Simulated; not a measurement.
Removal energies from the plutonium ion Pu5+, [Rn] 5f3, by Delta-SCF beside the eigenvalue of the level emptied. Method: scalar-relativistic Kohn-Sham, r2SCAN, spin-polarised, spherical densities, finite nucleus; meta-GGA in the generalised Kohn-Sham scheme; Fermi nuclear charge, rms radius of each element as measured or else 0.836 A^(1/3) + 0.57 fm; computed with a radial shooting solver on a logarithmic mesh with Libxc functionals. Open shells are filled with parallel spins first.

\begin{tabular}{lrrr}
removed from & final configuration & Delta-SCF (eV) & -eigenvalue (eV) \\ \hline
5f & [Rn] 5f2 & 68.374 & 59.993 \\
6p & [Hg] 5f3 6p5 & 80.895 & 74.669 \\
6s & [Xe] 4f14 5d10 5f3 6s1 6p6 & 111.67 & 104.69 \\
5d & [Xe] 4f14 5d9 5f3 6s2 6p6 & 177.74 & 167.84 \\
\end{tabular}

Run times: 5 timed runs behind this needed 0.24 to 0.28 s of wall time each (median 0.25 s), on one thread (processor not recorded).
